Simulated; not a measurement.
Results of a calculation; reference values are marked as such.
Tb3+, configuration [Xe] 4f8 (the NIST ground configuration). Code: a radial shooting solver on a logarithmic mesh with Libxc functionals. Model: scalar-relativistic Kohn-Sham, BLYP, spin-unpolarised, spherical densities, finite nucleus; Fermi nuclear charge, rms radius 5.06 fm.

Normalised radial functions P(r) = r R(r), r in bohr:

r              4p       4d       5p
0.001173   0.0036   0.0000   0.0014
0.001778   0.0074   0.0000   0.0028
0.002696   0.0149   0.0001   0.0056
0.004086   0.0302   0.0004   0.0113
0.006194   0.0602   0.0014   0.0226
0.00939    0.1168   0.0043   0.0437
0.01423    0.2155   0.0130   0.0807
0.02158    0.3656   0.0374   0.1368
0.03271    0.5368   0.1004   0.2005
0.04958    0.6021   0.2414   0.2236
0.07576    0.3206   0.4958   0.1151
0.1148    -0.3749   0.7648  -0.1468
0.1741    -0.8891   0.7132  -0.3248
0.2639    -0.2332  -0.0277  -0.0404
0.4001     1.1642  -1.0851   0.4486
0.6064     1.4500  -1.3767   0.2294
0.9193     0.6302  -0.7725  -0.6030
1.394      0.0998  -0.2000  -0.9408
2.112      0.0044  -0.0198  -0.5496
3.202      0.0000  -0.0005  -0.1352
4.854      0.0000  0.0000  -0.0103

4p: eigenvalue -312.56 eV, 2 radial nodes at r = 0.0937, 0.283 bohr, <r> = 0.573 bohr, 90 % of the charge inside 0.833 bohr. 4d: eigenvalue -178.96 eV, 1 radial node at r = 0.261 bohr, <r> = 0.622 bohr, 90 % of the charge inside 0.934 bohr. 5p: eigenvalue -52.559 eV, 3 radial nodes at r = 0.0928, 0.272, 0.686 bohr, <r> = 1.51 bohr, 90 % of the charge inside 2.20 bohr.

Time and hardware: the run behind this took 0.17 s of wall time on one thread (processor not recorded).
